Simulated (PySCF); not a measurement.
Whose spectrum? (non-ionic photoacid generator)

All values: TDA CAM-B3LYP/def2-SVP, gas phase, PySCF SCF with an in-house response code, fitting set def2-universal-JFIT up to Ne and JKFIT beyond, grid level 1 (kernel 0), vertical, one conformer each, geometries GFN2-xTB; core orbitals frozen in the response, virtual orbitals above 1.5 Eh left out. The lowest 6 singlets were sought, and the brightest is taken among them. The runs took 0.6 to 6 CPU minutes each on shared server CPUs.

One system has its HOMO at -7.43 eV, its LUMO at -0.17 eV and these singlet states:

```json
{"state": "S1", "eV": "4.70", "f": "0.017"}
{"state": "S2", "eV": "5.00", "f": "0.080"}
{"state": "S3", "eV": "6.49", "f": "0.317"}
{"state": "S4", "eV": "6.58", "f": "0.439"}
{"state": "S5", "eV": "6.68", "f": "1.371"}
{"state": "S6", "eV": "6.90", "f": "0.602"}
```

Which is it?
A. O=S(=O)(Oc1ccc2ccccc2c1)C(F)(F)F (C11H7F3O3S)
B. O=S(=O)(Oc1ccc2ccccc2c1)c1c(F)c(F)c(F)c(F)c1F (C16H7F5O3S)
C. Cc1ccc(S(=O)(=O)Oc2ccc3ccccc3c2)cc1 (C17H14O3S)
D. CS(=O)(=O)Oc1ccc2ccccc2c1 (C11H10O3S)
E. O=S(=O)(Oc1ccc2ccccc2c1)c1ccccc1 (C16H12O3S)

D.

How do the candidates compare?


| system | HOMO / eV | LUMO / eV | S1 / eV | f(S1) | brightest state sought / eV |
| --- | --- | --- | --- | --- | --- |
| CS(=O)(=O)Oc1ccc2ccccc2c1 | -7.43 | -0.17 | 4.70 | 0.017 | 6.68 |
| Cc1ccc(S(=O)(=O)Oc2ccc3ccccc3c2)cc1 | -7.31 | -0.06 | 4.69 | 0.018 | 6.24 |
| O=S(=O)(Oc1ccc2ccccc2c1)C(F)(F)F | -7.89 | -0.58 | 4.74 | 0.000 | 6.60 |
| O=S(=O)(Oc1ccc2ccccc2c1)c1c(F)c(F)c(F)c(F)c1F | -7.67 | -0.57 | 4.71 | 0.011 | 5.68 |
| O=S(=O)(Oc1ccc2ccccc2c1)c1ccccc1 | -7.60 | -0.29 | 4.72 | 0.004 | 6.15 |

Hardware for the timed run behind this: 2 threads of Arm Neoverse N1. The host was shared with other jobs.
